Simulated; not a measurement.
All-electron atom: the rubidium ion Rb16+ in [Ar] 3d2.75 4d0.25 (fractional occupations, a model configuration). All-electron calculation, Dirac Kohn-Sham, BP86, spin-unpolarised, spherical densities, point nucleus; open shells are shared between the two j in proportion to 2j + 1. Program: a radial shooting solver on a logarithmic mesh with Libxc functionals.

X-ray form factor f0, the Fourier transform of the density (f0(0) = 21):

| sin(theta)/lambda (1/angstrom) | f0 (electrons) |
|---|---|
| 0.05 | 20.942 |
| 0.1 | 20.771 |
| 0.15 | 20.491 |
| 0.2 | 20.111 |
| 0.25 | 19.642 |
| 0.3 | 19.096 |
| 0.4 | 17.828 |
| 0.5 | 16.414 |
| 0.6 | 14.950 |
| 0.8 | 12.170 |
| 1 | 9.891 |
| 1.25 | 7.903 |
| 1.5 | 6.684 |
| 2 | 5.319 |

The calculation behind this took 0.15 s (wall time) on one thread of Arm Neoverse N1. The host was shared, so the time is rough.
